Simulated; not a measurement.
Kinetic energies: the exact non-interacting value of the Kohn-Sham orbitals and orbital-free approximations, in hartree. Species: Fr [Rn] 7s1; N4+ [He] 2s1; Am [Rn] 5f7 7s2; Lr+ [Rn] 5f14 7s2; Mc [Rn] 5f14 6d10 7s2 7p3. Method: non-relativistic Kohn-Sham, LDA (Slater exchange, Perdew-Wang correlation), spin-polarised, spherical densities, point nucleus; computed with a radial shooting solver on a logarithmic mesh with Libxc functionals. Every spin shell is full or empty, so the densities are truly spherical. Functionals are evaluated on that one density, not self-consistently.

| functional | Fr | N4+ | Am | Lr+ | Mc |
|---|---|---|---|---|---|
| exact | 22463.6 | 47.7732 | 27682.5 | 33543.1 | 43567.1 |
| Thomas-Fermi | 21458 | 43.021 | 26477 | 32120 | 41779 |
| TF + vW/5 | 23003 | 52.010 | 28326 | 34299 | 44507 |
| LC94 | 22472 | 47.923 | 27693 | 33556 | 43582 |
| APBEK | 22477 | 47.902 | 27698 | 33561 | 43586 |
| revAPBEK | 22506 | 48.295 | 27733 | 33601 | 43635 |
| Perdew 92 | 22318 | 48.024 | 27506 | 33333 | 43298 |
| Thakkar | 22286 | 48.022 | 27457 | 33261 | 43185 |
| Pearson | 22284 | 45.874 | 27467 | 33288 | 43244 |
| LKT | 25925 | 74.312 | 31811 | 38395 | 49614 |
| PG1 | 25160 | 70.825 | 30896 | 37316 | 48263 |
| Ernzerhof | 22361 | 49.348 | 27557 | 33392 | 43370 |

Run times: 5 timed runs behind this took 0.06 to 0.34 s of wall time each (median 0.32 s), on one thread (processor not recorded).
